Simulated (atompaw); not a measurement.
# Building the PAW (atompaw) potential for Am (PBE, scalar-relativistic).

atompaw 4.2.0.5 input, output lines left out:

```
Am 95
GGA-PBE scalarrelativistic loggrid 2001 logderivrange -6 5 276
7 7 6 5 0 0
7 1 0
6 2 0
5 3 7
0 0 0
c
c
c
c
c
v
v
c
c
c
c
v
v
c
c
c
v
c
v
3
3.00 3.00 2.35 2.60
n
n
y
0.5
n
y
0.65
n
custom rrkj vanderbiltortho sinc
4 -0.5 ultrasoft
1.95
3.00
2.50
3.00
3.00
3.00
3.00
1.55
```

All-electron outer shells of the reference configuration (PBE, scalar-relativistic, ld1.x):

```
shell  level (eV)  outermost node (bohr)  outermost maximum (bohr)
   5p     -232.76                   0.39                      0.67
   5d     -111.16                   0.41                      0.75
   6s      -50.82                   0.73                      1.26
   6p      -22.86                   0.83                      1.52
   7s       -3.88                   1.66                      3.43
   5f       -2.53                   0.41                      0.96
   6d       -1.18                   1.01                      2.45
   7p       -0.94                   2.15                      5.12
```

Q: Does the generator finish with these settings?

A: No. atompaw 4.2.0.5 stopped with "atompaw: The overlap operator has at least one negative eigenvalue!": the overlap operator built from these waves and projectors is not positive definite.

Time and hardware: the atompaw run behind this lasted 14 s of wall time on one thread (processor not recorded).
